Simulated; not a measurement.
Species: InH, net charge 0, triplet state. 
Geometry from a B3LYP-D3(BJ)/def2-TZVP optimisation:
```
In
H 1 1.8026
```
Charge 0, spin multiplicity 3.

Wanted: vertical ionisation energy (to the doublet state of charge +1; each state is the SCF solution reached for its spin), in eV. Cores are frozen in MP2, double hybrids, RPA and coupled cluster. Open shells: UHF or UKS. Spin-orbit coupling is left out. Frozen are the shells of the preceding noble gas and the d and f shells that filled before the atom's block. Elements after Kr use the def2 effective core potentials (scalar-relativistic). CBS marks a two-point X^-3 extrapolation of the correlation energy; Hartree-Fock from the larger set. The bracket is a focal-point correction in the basis named.

```csv
level,program,vertical ionisation energy (eV)
HF/def2-QZVPPD,unnamed code,5.60
B3LYP/def2-TZVPD,unnamed code,(withheld)
BHLYP/def2-TZVPD,unnamed code,5.82
CAM-B3LYP/def2-TZVPD,unnamed code,(withheld)
wB97M-V/def2-TZVPD,unnamed code,5.90
B2PLYP/def2-TZVPD,unnamed code,5.82
MP2/def2-TZVPPD,unnamed code,(withheld)
SCS-MP2/def2-SVPD,unnamed code,5.76
"RI-MP2/CBS(def2-TZVPPD,def2-QZVPPD)+[CCSD(T)-MP2]/def2-QZVPPD",unnamed code,5.93
"CCSD(T)/CBS(def2-TZVPPD,def2-QZVPPD)",unnamed code,5.93
```

### Question
Complete the blanks.

### Answer

- B3LYP/def2-TZVPD, vertical ionisation energy (eV): 5.92
- CAM-B3LYP/def2-TZVPD, vertical ionisation energy (eV): 5.95
- MP2/def2-TZVPPD, vertical ionisation energy (eV): 5.84
